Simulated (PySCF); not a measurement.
Here is a job for PySCF.
```python
from pyscf import gto, scf, mp

mol = gto.Mole()
mol.atom = '''
    C    -0.16079522   -0.43123962    0.82496890
    N    -0.04690199    0.84606507    0.03823031
    C    -0.06119334   -0.43157791   -0.65959021
    H     0.89857707    1.26186457    0.00389369
    H    -0.96343833   -0.59326471   -1.26661453
    H     0.87775281   -0.71036885    1.24431280
    H     0.84735364   -0.70378134   -1.24147629
'''
mol.basis = 'cc-pvdz'
mol.charge = -1
mol.verbose = 4
mol.max_memory = 1800
mol.build()

mf = scf.RHF(mol)
mf.kernel()

pt = mp.MP2(mf, frozen=3)
pt.kernel()
print('E(MP2) = %.10f' % pt.e_tot)
```

Problem. Give the SCF-reference HOMO energy at the level MP2/cc-pVDZ (PySCF).

Solution. -0.79 eV. This is the Hartree-Fock orbital energy, which MP2 leaves unchanged. cc-pVDZ has no diffuse functions, so the anion's HOMO isn't converged with the basis.

Problem. Predict the SCF-reference HOMO-LUMO gap from MP2/cc-pVDZ.

Solution. 11.06 eV, again from the Hartree-Fock orbitals. The size of this gap is set by the basis: the anion's LUMO is unbound, and diffuse functions would lower it strongly. It isn't a physical excitation or fundamental gap.
